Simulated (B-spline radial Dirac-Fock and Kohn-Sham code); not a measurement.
Pa⁵⁺: input and output of one calculation

ΔSCF core binding energies without Breit or QED terms, calculated with a radial finite-basis atomic code. Keys: rel is the Hamiltonian (dirac, or spin-free x2c and nr, where L3 and M5 stand for the whole 2p and 3d shells), method is hf or an exchange,correlation pair (spin-unpolarised, also for the hole states), nuc the nuclear model, radius_factor scales its radius, rmax is the box in bohr, h the logarithmic mesh step, order the B-spline order, points the quadrature points per cell, c_factor scales the speed of light, and damp, ndamp, maxit and tol steer the iteration. The run stops when the commutator error falls below 10·tol·max(1, Z/10), or the numerical noise floor, and the energy has settled to about 1e-8 Ha; the virial ratio is −V/T.

Input (task.json):

```json
{"items": [{"Z": 91, "q": 5, "cfg": [[1, 0, 2], [2, 0, 2], [2, 1, 6], [3, 0, 2], [3, 1, 6], [3, 2, 10], [4, 0, 2], [4, 1, 6], [4, 2, 10], [4, 3, 14], [5, 0, 2], [5, 1, 6], [5, 2, 10], [6, 0, 2], [6, 1, 6]], "A": 231, "rrms": 5.6995, "do": "settings", "holes": ["K", "L3", "M5"],
  "settings": [{"rel": "dirac", "method": "hf", "nuc": "fermi", "radius_factor": 0.5, "rmax": 45.0, "h": 0.3, "order": 8, "points": 10, "c_factor": 1.0, "maxit": 60, "damp": 0.5, "ndamp": 3, "tol": 1e-08}]}]}
```

Command: `python xray2_run.py task.json out`

Ground-state iterations:

```
iter   energy (Ha)        error
   1   -27273.52805839  3.32e+00
   2   -27279.97751430  2.24e-01
   3   -27280.38231673  7.27e-02
   4   -27280.42739331  2.76e-02
   5   -27280.43482926  7.23e-03
   6   -27280.43522929  1.42e-03
   7   -27280.43524836  2.67e-04
   8   -27280.43524887  2.62e-05
   9   -27280.43524888  7.77e-07
```

The ground state converged in 9 iterations, with total energy -27280.43525 Ha, virial ratio 1.82113 and highest orbital energy -73.01 eV. ΔSCF binding energies: K (1s) 113472.0 eV, L3 (2p3/2) 16850.4 eV, M5 (3d5/2) 3513.5 eV.
